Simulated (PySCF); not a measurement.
**Telling isomers of C6H7O3P apart by NMR**

[PySCF 2.14: PBE0-D3(BJ)/def2-SVP structure; GIAO PBE0/pcSseg-1 shieldings; non-relativistic Hamiltonian; averaged over atoms made equivalent by symmetry, fast rotation or ring inversion; isolated molecule; one computed conformer]

Shifts are taken against calculated references (same method and geometry level): ¹H (σ = 31.27 ppm), ¹³C (σ = 184.41 ppm) against TMS. Splittings of carbon signals by F and P are missing where no couplings were computed. Where no couplings were computed, multiplicities follow the n + 1 count of equivalent neighbours, and m marks all less simple cases (inequivalent or close neighbours, rings, F or P nearby). Shifts are as computed. Against solution values, carbons near 30 ppm lie about +2 ppm off and those near 130 ppm about +5 ppm (rms about the fit 1.9 ppm; single classes can miss by 10 ppm). Of 1328 compounds with measured shifts, 309 miss one by over three times the rms of a fit or turn the order of signals round; such compounds aren't used in these exercises. Signals without a measured value on file couldn't be tested in this way; 1H shifts scatter by 0.2 ppm about their fit, and single ones miss by 0.5 ppm.

(1) Tabulate the signals of `COC(=O)c1ocpc1C`, `COC(=O)c1occ(C)p1`, `COC(=O)c1pcoc1C` and their relative energies.

(2) What is the quickest way to tell COC(=O)c1occ(C)p1 from COC(=O)c1pcoc1C?

(3) What is the quickest way to tell COC(=O)c1ocpc1C from COC(=O)c1occ(C)p1?

(4) What is the quickest way to tell COC(=O)c1ocpc1C from COC(=O)c1pcoc1C?

## Answers

(1) 
| SMILES | carbon types | δC | δH | E rel. (kcal/mol) |
| --- | --- | --- | --- | --- |
| COC(=O)c1ocpc1C | 3×C 1×CH 2×CH3 | 188.5, 163.1, 161.6, 150.1, 51.9, 17.2 | 8.56 (m, 1H), 3.84 (s, 3H), 2.75 (m, 3H) | 5.1 |
| COC(=O)c1occ(C)p1 | 3×C 1×CH 2×CH3 | 187.8, 163.6, 153.7, 149.3, 51.8, 14.2 | 7.83 (m, 1H), 3.78 (s, 3H), 2.44 (m, 3H) | 4.7 |
| COC(=O)c1pcoc1C | 3×C 1×CH 2×CH3 | 185.2, 174.1, 170.3, 130.6, 51.9, 18.5 | 8.39 (m, 1H), 3.80 (s, 3H), 2.84 (s, 3H) | 0.0 |

Energies are electronic energies at PBE0/pcSseg-1 on these geometries, without zero-point or thermal terms, each for the one conformer computed, which needn't be the lowest.

(2) Both give the same number of carbon signals, with the same numbers of each carbon type, so the positions decide. The first has an aromatic CH next to the ring oxygen at 153.7 ppm, the second a ring CH next to a ring phosphorus at 185.2 ppm. Their most deshielded carbons lie at 187.8 and 185.2 ppm. In the proton spectra the most deshielded non-exchanging signals are 7.83 (m, 1H) and 8.39 (m, 1H).

(3) Both give the same number of carbon signals, with the same numbers of each carbon type, so the positions decide. The first has a ring CH next to a ring phosphorus at 188.5 ppm, the second an aromatic CH next to the ring oxygen at 153.7 ppm. Their most deshielded carbons lie at 188.5 and 187.8 ppm. In the proton spectra the most deshielded non-exchanging signals are 8.56 (m, 1H) and 7.83 (m, 1H).

(4) Both give the same number of carbon signals, with the same numbers of each carbon type, so the positions decide. The first has a substituted aromatic carbon next to the ring oxygen (C) at 150.1 ppm, the second a ring carbon next to a ring phosphorus (C) at 130.6 ppm. Their most deshielded carbons lie at 188.5 and 185.2 ppm.

Time and hardware: 3 timed runs behind this (PBE0/pcSseg-1 NMR shielding; inputs of 17 atoms) needed 36 to 42 s of wall time each, on one thread of Arm Neoverse V2. The hosts were shared with other jobs.
